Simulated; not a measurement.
System: bifluoride, HF2 (charge -1, singlet). It need not be the lowest isomer of its formula. 
Coordinates optimised at B3LYP-D3(BJ)/def2-TZVP:
SMILES: F.[F-]
```xyz
3

F      0.0000     0.0000    -1.1497
H      0.0000     0.0000     0.0000
F      0.0000     0.0000     1.1497
```
Charge -1, spin multiplicity 1.

Basis-set convergence of Hartree-Fock and MP2 correlation energies (hartree) with the program. Cores are frozen in the correlated levels unless marked. No spin-orbit coupling. No relativistic terms. This anion needs diffuse functions, which these sets lack.

| basis | functions | E(HF) | E(corr, MP2) |
|---|---|---|---|
| def2-SVP | 33 | -199.30078 | -0.40012 |
| def2-TZVPP | 76 | -199.57993 | -0.55391 |
| def2-QZVPP | 144 | (withheld) | (withheld) |

Q: What belongs in the gaps?

A: 
- def2-QZVPP, E(HF): -199.59255
- def2-QZVPP, E(corr, MP2): -0.61116
